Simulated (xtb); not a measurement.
H4As2F4Ga2, singlet, geometry from GFN2-xTB (such geometries of metal compounds can be far from the true shape); GFN2-xTB (xtb 6.7.1).

Input for xtb:
```
$ xtb mol.xyz --gfn 2 --hess --json

# file mol.xyz
12

Ga     1.26531324     1.17305256     0.54146804
Ga    -0.96081441    -1.08955435    -0.41090801
As     0.32204040     3.33058346     0.07443057
H     -0.22281434     3.36374378     1.48172250
H     -0.90975277     2.61474262    -0.38571392
F      2.73892581     0.41405079     1.17682113
F      0.72150626    -0.11475080    -1.06864127
As    -0.84601771    -3.47434229    -0.41827585
H     -1.55210633    -3.47678547     0.91491276
H      0.47260851    -3.35986031     0.28907711
F     -0.19809595    -0.14818381     1.27370445
F     -2.14413035     0.18374569    -0.82638047
```

The log (banner, timings and long lists left out):

```
   ID    Z sym.   atoms
    1   31 Ga     1, 2
    2   33 As     3, 8
    3    1 H      4, 5, 9, 10
    4    9 F      6, 7, 11, 12

           -------------------------------------------------
          |                Calculation Setup                |
           -------------------------------------------------

           -------------------------------------------------
          |                 G F N 2 - x T B                 |
           -------------------------------------------------

          ...................................................
          :                      SETUP                      :
          :.................................................:
          :  # basis functions                  60          :
          :  # atomic orbitals                  56          :
          :  # shells                           24          :
          :  # electrons                        48          :
          :  max. iterations                   250          :
          :  Hamiltonian                  GFN2-xTB          :
          :  restarted?                      false          :
          :  GBSA solvation                  false          :
          :  PC potential                    false          :
          :  electronic temp.          300.0000000     K    :
          :  accuracy                    1.0000000          :
          :  -> integral cutoff          0.2500000E+02      :
          :  -> integral neglect         0.1000000E-07      :
          :  -> SCF convergence          0.1000000E-05 Eh   :
          :  -> wf. convergence          0.1000000E-03 e    :
          :  Broyden damping             0.4000000          :
          :  net charge                          0          :
          :  unpaired electrons                  0          :
          ...................................................

 iter      E             dE          RMSdq      gap      omega  full diag
   1    -28.4654574 -0.284655E+02  0.119E+01    4.53       0.0  T
   2    -28.4910058 -0.255484E-01  0.723E+00    4.42       1.0  T
   3    -28.4889579  0.204787E-02  0.217E+00    4.37       1.0  T
   4    -28.4861924  0.276555E-02  0.295E+00    4.46       1.0  T
   5    -28.4941652 -0.797287E-02  0.675E-01    4.45       1.0  T
   6    -28.4942798 -0.114514E-03  0.122E-01    4.43       1.0  T
   7    -28.4942997 -0.199833E-04  0.713E-02    4.44       1.0  T
   8    -28.4943039 -0.416963E-05  0.257E-02    4.44       1.1  T
[...]
         :: total energy             -28.461572879769 Eh    ::
[...]
      12    141.01    -0.83187 ( 98.44%)    -0.74938 (  1.56%)    -0.83059
      13    145.41    -0.81438 ( 98.62%)    -0.74028 (  1.38%)    -0.81335
      14    216.84    -0.59191 ( 99.72%)    -0.62191 (  0.28%)    -0.59200
      15    232.19    -0.55513 ( 99.79%)    -0.60164 (  0.21%)    -0.55523
      16    235.26    -0.54813 ( 99.80%)    -0.59776 (  0.20%)    -0.54823
      17    275.27    -0.46598 ( 99.89%)    -0.55123 (  0.11%)    -0.46607
      18    288.98    -0.44125 ( 99.91%)    -0.53684 (  0.09%)    -0.44133
   ------------------------------------------------------------------------

   temp. (K)  partition function   enthalpy   heat capacity  entropy
                                   cal/mol     cal/K/mol   cal/K/mol   J/K/mol
 298.15  VIB  0.205E+10             8779.858     36.572     62.188
         ROT  0.379E+07              888.752      2.981     33.082
         INT  0.776E+16             9668.610     39.552     95.270
         TR   0.687E+28             1481.254      4.968     43.593
         TOT                       11149.8641    44.5206   138.8629   581.0025

       T/K    H(0)-H(T)+PV         H(T)/Eh          T*S/Eh         G(T)/Eh
   ------------------------------------------------------------------------
    298.15    0.177684E-01    0.522708E-01    0.659783E-01   -0.137074E-01
   ------------------------------------------------------------------------

         :::::::::::::::::::::::::::::::::::::::::::::::::::::
         ::                  THERMODYNAMIC                  ::
         :::::::::::::::::::::::::::::::::::::::::::::::::::::
         :: total free energy         -28.475280315726 Eh   ::
         ::.................................................::
         :: total energy              -28.461572879790 Eh   ::
         :: zero point energy           0.034502380385 Eh   ::
         :: G(RRHO) w/o ZPVE           -0.048209816321 Eh   ::
         :: G(RRHO) contrib.           -0.013707435936 Eh   ::
         :::::::::::::::::::::::::::::::::::::::::::::::::::::

           -------------------------------------------------
          | TOTAL ENERGY              -28.461572879790 Eh   |
          | TOTAL ENTHALPY            -28.409302059992 Eh   |
          | TOTAL FREE ENERGY         -28.475280315726 Eh   |
          | GRADIENT NORM               0.000042907712 Eh/α |
          | HOMO-LUMO GAP               4.439589998530 eV   |
           -------------------------------------------------

normal termination of xtb
```
